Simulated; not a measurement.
All-electron atom: P4+ in [Ne] 3s0.75 3p0.25 (fractional occupations, a model configuration).

All-electron calculation, scalar-relativistic Kohn-Sham, SCAN, spin-polarised, spherical densities, finite nucleus; open shells are filled with parallel spins first; meta-GGA in the generalised Kohn-Sham scheme; Fermi nuclear charge, rms radius 3.1889 fm. Program: a radial shooting solver on a logarithmic mesh with Libxc functionals.

Energy parts (eV):
part                      energy
total                  -9196.022
kinetic                 9228.073
electron-nucleus      -21305.900
Hartree                 3476.065
exchange-correlation    -594.259

Orbitals (lengths in bohr, moments of r in powers of bohr; <r^-3> diverges for s and p1/2; r(90%) holds 90 % of the orbital's charge):
| orbital | occ. | eigenvalue (eV) | <r^4> | r(90%) | <r^-3> |
|---|---|---|---|---|---|
| 1s up | 1 | -2155.360 | 0.0005417 | 0.185 | - |
| 1s down | 1 | -2155.098 | 0.0005417 | 0.185 | - |
| 2s up | 1 | -234.9453 | 0.1812 | 0.807 | - |
| 2s down | 1 | -234.7396 | 0.1801 | 0.808 | - |
| 2p up | 3 | -183.6283 | 0.1802 | 0.801 | 64.35 |
| 2p down | 3 | -183.2654 | 0.1760 | 0.799 | 64.38 |
| 3s up | 0.75 | -59.9921 | 12.86 | 2.35 | - |
| 3p up | 0.25 | -48.4763 | 17.80 | 2.55 | 7.554 |

The highest occupied level is 3p up at -48.476 eV. Summed over all electrons, <r^2> = 5.424 bohr^2, which gives a Langevin (diamagnetic) susceptibility term of -4.3 x 10^-6 cm^3/mol. The spin density at the nucleus is 8.304 e/bohr^3 (1s 0.163, 2s 0.235, 3s 7.907). The density falls to 0.001 e/bohr^3 at r = 2.80 bohr. The electron density at the nucleus is 2386 e/bohr^3 (large components only).

Time and hardware: the run behind this took 0.29 s of wall time on one thread (processor not recorded).
